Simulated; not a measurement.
Reaction (ligand exchange at the Sn–C bond): `CC#[C][SnH3]` + HBr → `[Br][SnH3]` + `C#CC`

Computed with an electronic-structure code on PBE0-D4/def2-TZVP structures; ΔE is electronic, products minus reactants. CCSD(T)/CBS is the MP2 limit (def2-TZVPP, def2-QZVPP) plus CCSD(T) − MP2 in def2-TZVPP, frozen cores. This one scheme is used for every species. Functionals use def2-TZVPP. B3LYP here is the variant with VWN-RPA as its local correlation; programs differ in this. def2 core potentials past Kr. For Br, Sn outer-core shells are correlated without core-valence functions, which leaves a few kJ/mol of doubt a bond. Scalar relativity is left out up to krypton.

`CC#[C][SnH3]`:

Cartesian coordinates in Å:
```
C -1.728 -1.588 0.101
C -0.662 -0.608 0.040
C 0.227 0.210 -0.011
Sn 1.751 1.609 -0.102
H -1.970 -1.962 -0.897
H -2.634 -1.152 0.527
H -1.438 -2.440 0.721
H 2.948 1.186 1.034
H 1.105 3.142 0.264
H 2.402 1.603 -1.676
```

HBr:

Z-matrix (Å, degrees):
```
Br
H 1 1.420
```

`[Br][SnH3]`:

Z-matrix (Å, degrees):
```
Sn
Br 1 2.483
H 1 1.700 2 106.4
H 1 1.700 2 106.4 3 -120.0
H 1 1.700 2 106.4 3 120.0
```

`C#CC`:

Cartesian coordinates in Å:
```
C 0.166 -0.214 1.678
C 0.049 -0.063 0.494
C -0.093 0.120 -0.937
H 0.270 -0.349 2.729
H -0.252 -0.838 -1.438
H -0.943 0.766 -1.165
H 0.804 0.578 -1.361
```

```
             level  ΔE (kcal/mol)  difference from CCSD(T)/CBS
         r2SCAN-D4          -21.6                         -0.6
          B3LYP-D4          -21.8                         -0.8
           ωB97M-V          -21.2                         -0.2
              PBE0          -21.8                         -0.8
             B3LYP          -22.3                         -1.3
     HF/def2-TZVPP          -24.2                         -3.2
    MP2/def2-TZVPP          -18.0                          3.0
CCSD(T)/def2-TZVPP          -17.7                          3.3
SCS-MP2/def2-QZVPP          -20.1                          0.9
     MP2/CBS(def2)          -21.3                         -0.3
       CCSD(T)/CBS          -21.0                            0
```

Largest T1 diagnostic among the species: 0.013.

In def2-TZVPP, CCSD(T) changes the Hartree–Fock value by +6.5 kcal/mol (the triples alone add +0.8 kcal/mol) and MP2 changes it by +6.2 kcal/mol.

CCSD(T)/CBS has its own doubt, a few kJ/mol and more with outer-core shells, so smaller differences from it don't rank the levels.

Wall-clock times of runs on species here (2 to 10 atoms): PBE0-D4/def2-TZVPP single point (4 runs), 0.5 to 2 s each on 2 to 4 threads; B97M-V/def2-TZVPP single point (3 runs), 1.4 to 7 s each on 2 to 4 threads; wB97M-V/def2-TZVPP single point (4 runs), 1.5 to 8.5 s each on 2 to 4 threads; CCSD(T)/def2-QZVPP single point, 6.5 s on 2 threads; CCSD(T)/def2-TZVPP single point (4 runs), 0.89 s to 1.7 min each on 2 to 4 threads; PBE0-D4/def2-TZVP vibrational analysis (3 runs), 3.5 to 31 s each on 2 to 4 threads. They ran on AMD EPYC 7R13 or Arm Neoverse V1 (where recorded). Some hosts were shared, so the times are rough. The program was a development build.
